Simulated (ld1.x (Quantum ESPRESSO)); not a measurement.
# Building the ultrasoft potential for zirconium (LDA (PZ), scalar-relativistic).

Input for ld1.x (Quantum ESPRESSO) 7.5:

```
&input
   title='Zr', zed=40., rel=1, dft='PZ', iswitch=3,
   config='[Kr] 4d2 5s1.5 5p0',
   nld=3, rlderiv=3.25, eminld=-6.0, emaxld=5.0, deld=0.02
 /
 &inputp
   pseudotype=3, tm=.true., lloc=-1, rcloc=2.90,
   nlcc=.true., rcore=1.70,
   which_augfun='PSQ', rmatch_augfun=1.60,
   file_pseudopw='Zr.UPF', file_wfcaegen='ae.wfc', file_wfcncgen='nc.wfc', file_beta='beta', file_chi='chi', file_wfcusgen='us.wfc'
 /
6
4S  1  0   2.00   0.00  1.55  1.80  0.0
5S  2  0   1.50   0.00  1.55  1.80  0.0
4P  2  1   6.00   0.00  2.60  2.75  0.0
5P  3  1   0.00   0.00  2.60  2.75  0.0
4D  3  2   2.00   0.00  2.40  3.00  0.0
4D  3  2   0.00   1.00  2.40  3.00  0.0
 &test
   configts(1)='4s2 4p6 4d2 5s1.5 5p0'
 /
```

Command:

```bash
ld1.x < Zr.in > Zr.out
```

Output (shortened: banner, matrices, multipoles, cross overlaps and the repeated all-electron block are left out):

```
[... start of the log left out ...]
     s(3D/3D) =  1.000000  <r> =   0.4528  <r2> =    0.2481  r(max) =   0.3451
     s(4D/4D) =  1.000000  <r> =   2.2145  <r2> =    6.0322  r(max) =   1.6058
     s(5S/5S) =  1.000000  <r> =   3.5308  <r2> =   14.1308  r(max) =   3.0378
     s(5P/5P) =  1.000000  <r> =   4.5422  <r2> =   23.5154  r(max) =   3.8521

     ------------------------ End of All-electron run ------------------------

     --------------------- Generating US pseudopotential ---------------------

      Generating local potential from pseudized AE potential:
      Matching radius rcloc =   2.9000

      Local pseudo, rcloc= 2.890 Estimated cut-off energy=     2.85 Ry

      Computing core charge for nlcc:

       r > 1.71 : true rho core
       r < 1.71 : rho core = a sin(br)/r    a=   0.03  b=   1.70

      Integrated core pseudo-charge :   0.03
      Wfc-us  4S rcutus= 1.797  Estimated cut-off energy=    16.57 Ry
      Wfc-us  5S rcutus= 1.797  Estimated cut-off energy=    32.72 Ry
      Wfc-us  4P rcutus= 2.749  Estimated cut-off energy=    11.70 Ry
      Wfc-us  5P rcutus= 2.749  Estimated cut-off energy=     9.01 Ry
      Wfc-us  4D rcutus= 2.963  Estimated cut-off energy=    13.29 Ry
      Wfc-us  4D rcutus= 2.963  Estimated cut-off energy=    11.33 Ry

     Q pseudized with Bessel functions
     Expected ecutrho=     147.7158 due to l1=  2   l2=  2

 %%%%%%%%%%%%%%%%%%%%%%%%%%%%%%%%%%%%%%%%%%%%%%%%%%%%%%%%%%%%%%%%%%%%%%%%%%%%%%
     Error in routine chargeps (1):
     negative rho
 %%%%%%%%%%%%%%%%%%%%%%%%%%%%%%%%%%%%%%%%%%%%%%%%%%%%%%%%%%%%%%%%%%%%%%%%%%%%%%

     stopping ...
```

The run stopped because the spherical valence density built from the smooth waves and the augmentation charge turned negative at some radius.

The run took about 0.14 s on one core of a shared server CPU.
